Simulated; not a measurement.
Compare A (`B/C=C(\Cl)C=C`) with its isomer B (`C=C1B(Cl)C1C`).

Program: an electronic-structure code. Geometries: PBE0-D4/def2-TZVP. ΔE: electronic, gas phase. CCSD(T)/CBS is the MP2 limit (def2-TZVPP, def2-QZVPP) plus CCSD(T) − MP2 in def2-TZVPP, frozen cores. DFT in def2-TZVPP. B3LYP here is the variant with VWN-RPA as its local correlation; programs differ in this. Each species was taken in one conformer, which may not be the lowest.

Which is lower in electronic energy at CCSD(T)/CBS, and by how much? (Estimate.)

The calculation gave: B, by 39.3 kJ/mol.

Give E(B) − E(A) in kJ/mol with PBE-D4, CCSD(T)/def2-SVP, ωB97M-V, BLYP-D4, MP2/def2-TZVPP, B3LYP, CCSD(T)/def2-TZVPP. (Best estimate.)

The calculation gave: PBE-D4 -52.4, CCSD(T)/def2-SVP -56.3, ωB97M-V -49.5, BLYP-D4 -26.8, MP2/def2-TZVPP -45.5, B3LYP -38.1, CCSD(T)/def2-TZVPP -40.3. None reverses the order clearly.

Does the order hold for the free energy at 298.15 K (harmonic terms from PBE0-D4)? (An estimate is asked.)

The calculation gave: Yes: G(B) − G(A) = -34.2 kJ/mol, for one conformer each.

Largest T1 diagnostic: 0.012.

Leaving LDA and LC-ωPBE aside and taking each functional with its dispersion term where it has one, the values spread over 30.6 kJ/mol, from PBE0-D4 to BLYP-D4. LDA lies −7.9 kJ/mol from PBE without D4. From r2SCAN to r2SCAN0 (25 % exact exchange), in def2-TZVPP and without D4, E(B) − E(A) moves by −5.6 kJ/mol.

Wall-clock times of runs on species here (12 atoms): BLYP-D4/def2-TZVPP single point (2 runs), 1.4 to 2.8 s each; PBE0-D4/def2-TZVPP single point (2 runs), 3.3 to 4 s each; MP2/def2-QZVPP single point (2 runs), 32 to 38 s each; CCSD(T)/def2-TZVPP single point (2 runs), 4 to 4.8 min each. They ran on 4 threads of Arm Neoverse V1 or Arm Neoverse V2 (where recorded). Some hosts were shared, so the times are rough. The program was a development build.
